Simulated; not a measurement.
CCl2F (SMILES F[C](Cl)Cl), doublet, at a GFN2-xTB geometry; the program with MP2/3-21G.

Starting point, a job that works:

The input:
Input:
```yaml
crystal:
  periodic: [false, false, false]
  atoms:
    - {symbol: F, position_ang: [-0.04318586, 1.60871049, -0.07231913]}
    - {symbol: C, position_ang: [-0.01635213, 0.31964443, 0.30494405]}
    - {symbol: Cl, position_ang: [1.47801092, -0.44134869, 0.00095220]}
    - {symbol: Cl, position_ang: [-1.44937648, -0.52313725, -0.07029291]}
basis:
  gaussian:
    orbitals: 3-21G.json
magnetization: {spin_polarized: true, initial_magnetization: 1}
correlation: {method: mp2}
```
The basis file holds 3-21G in the JSON format of the Basis Set Exchange.

It converges to -1051.33309 Eh.

Edit:
```diff
     orbitals: 3-21G.json
-magnetization: {spin_polarized: true, initial_magnetization: 1}
 correlation: {method: mp2}
```

Q: What happens when this is run?

A: The magnetization block was left out for an open shell. The run ends without an error, but with the result of another method (restricted open-shell): -1051.33348 Eh against -1051.33309 Eh for the correct input (-0.248 kcal/mol). Signs: <S^2> 0.75 in place of 0.76.

Edit:
```diff
   atoms:
-    - {symbol: F, position_ang: [-0.04318586, 1.60871049, -0.07231913]}
+    - {symbol: F, position: [-0.04318586, 1.60871049, -0.07231913]}
```

Q: Predict the outcome of the edited job.

A: position was typed without its unit. The program stops before any SCF cycle: `Error: invalid value for 'crystal.atoms': an atom of a molecule in open space has symbol and position_ang alone`.

Edit:
```diff
 magnetization: {spin_polarized: true, initial_magnetization: 1}
-correlation: {method: mp2}
+correlation: {method: MP2.5}
```

Q: Predict the outcome of the edited job.

A: MP2.5 (the mean of MP2 and MP3) is a method of other programs that this one does not offer. The program stops before any SCF cycle: `Error: YAML parse error: error: line 12 column 23: unknown variant 'MP2.5', expected one of mp2, rpa, ccsd, ccsd_t, bccd, bccd_t, ccsdt, ccsdt_q, ccsdt_q_b, ccsdtq, fci, sc_nevpt2, fic_nevpt4_sd, fic_mrcisd_q, fic_mrcisd_q_relaxed`.

Edit:
```diff
     orbitals: 3-21G.json
-magnetization: {spin_polarized: true, initial_magnetization: 1}
+magnetization: {spin_polarized: true, initial_magnetization: 2}
 correlation: {method: mp2}
```

Q: What does the program do after this edit?

A: initial_magnetization was given the multiplicity, not the unpaired electrons. The program stops before any SCF cycle: `Error: a molecule whose nuclei and cores have a total charge of 49 cannot have a net charge of 0 together with 2 unpaired electrons`.
